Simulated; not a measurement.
`PB1C[SiH]1[ZnH]` + `CN[SiH3]` → `C[N]([SiH3])[ZnH]` + `PB1C[SiH2]1` at 600 K and 1 bar (cleavage of the Zn–Si bond).

Program: an electronic-structure code. Geometries: PBE0-D4/def2-TZVP. ΔE: electronic, gas phase. CCSD(T)/CBS is the MP2 limit (def2-TZVPP, def2-QZVPP) plus CCSD(T) − MP2 in def2-TZVPP, frozen cores. Scalar relativity is left out up to krypton. One conformer a species, not always the lowest.

```csv
species,CCSD(T)/CBS energy (Eh),H − E (kJ/mol),S (J/(mol·K))
`PB1C[SiH]1[ZnH]`,-2474.78858,237.6,501.6
`CN[SiH3]`,-386.04948,257.3,374.7
`C[N]([SiH3])[ZnH]`,-2164.42679,259.5,450.1
`PB1C[SiH2]1`,-696.40651,226.2,420.8
```

H − E and S are ideal-gas, rigid-rotor, harmonic terms from PBE0-D4/def2-TZVP, for one conformer and one mirror image of each species. 1 Eh = 2625.50 kJ/mol, R = 8.31446 J/(mol·K).

By hand: ΔE, ΔH, ΔS and ΔG.

ΔE = (-2164.42679) + (-696.40651) − (-2474.78858) − (-386.04948) = 0.00476 Eh = 12.5 kJ/mol. Δ(H − E) = 259.5 + 226.2 − 237.6 − 257.3 = -9.2, so ΔH = 3.3 kJ/mol. ΔS = 450.1 + 420.8 − 501.6 − 374.7 = -5.4 J/(mol·K). ΔG = 3.3 − 600 × (-5.4)/1000 = 6.5 kJ/mol.

By hand: the equilibrium constant, and the temperature at which ΔG would vanish if ΔH and ΔS stayed fixed.

log₁₀ K = −ΔG/(RT ln 10) = -0.6. ΔH and −TΔS have one sign here, so there is no such temperature. One of them is within its doubt of zero, so this could turn.

TΔS isn't small against ΔH here. A doubt of 5 kJ/mol in ΔE shifts log₁₀ K by 0.4 here. Other conformers and mirror images would add mixing entropy, several J/(mol·K) or more a flexible species. Modes under 60 cm⁻¹, often nearly free rotors, make the harmonic entropy too high. These are equilibria of isolated gas molecules and say nothing of rates. Largest T1 diagnostic: 0.017 (customary marks: 0.02 for closed shells, 0.045 for open ones).

Wall times of runs on species here (10 to 11 atoms): PBE0-D4/def2-TZVPP single point (4 runs), 1.9 to 7.5 s each on 2 to 4 threads; MP2/def2-QZVPP single point (2 runs), 35 to 47 s each on 2 threads; PBE0-D4/def2-TZVP relaxation (4 runs), 25 to 97 s each on 2 to 4 threads; CCSD(T)/def2-TZVPP single point (2 runs), 53 s to 2.8 min each on 2 threads; PBE0-D4/def2-TZVP vibrational analysis (4 runs), 85 s to 4.9 min each on 2 to 4 threads. They ran on various Arm Neoverse and Intel Xeon processors (where recorded). Some hosts were shared, so the times are rough. The program was a development build.
